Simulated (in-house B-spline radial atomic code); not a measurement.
**Group 7, neutral atoms: the gap between the outer s and d levels**

Computed with a B-spline radial code for spherical atoms: non-relativistic Hartree-Fock (point nucleus) and Dirac-Hartree-Fock (finite nucleus), averages of the listed configurations; Dirac values are occupation-weighted means over j unless j is named.

```
ion      configuration  ε(s) NR  ε(s) Dirac  gap NR  gap Dirac  spin-orbit splitting
 Mn       [Ar] 3d5 4s2    -6.84      -6.923  -8.431     -8.007                  0.12
 Tc       [Kr] 4d5 5s2   -6.394      -6.679  -6.685     -5.661                 0.285
 Re  [Xe] 4f14 5d5 6s2   -6.386           ?  -5.962          ?                     ?
 Bh  [Rn] 5f14 6d5 7s2   -5.833      -9.263  -6.651     0.8383                  1.41
```

Energies in eV; the gap is ε(d) - ε(s), and the splitting is ε(l + 1/2) - ε(l - 1/2) of that shell. These are orbital energies, not promotion energies or level intervals; in light atoms the splitting exceeds the observed fine structure.

Task: What are the Dirac values for Re?

Result: ε(6s) = -7.572 eV, a gap of -2.728 eV and a 5d splitting of 0.846 eV.

Task: What does the relativistic change of the gap mean for the chemistry?

Result: In Re relativity moves the d level up against the s level by 3.23 eV: s is stabilised directly and d destabilised through screening by the contracted s and p shells, which favours s occupation and d participation in bonding.

Time and hardware: 8 timed runs behind this took 0.07 to 2.6 s of wall time each (median 0.91 s), on one thread (processor not recorded).
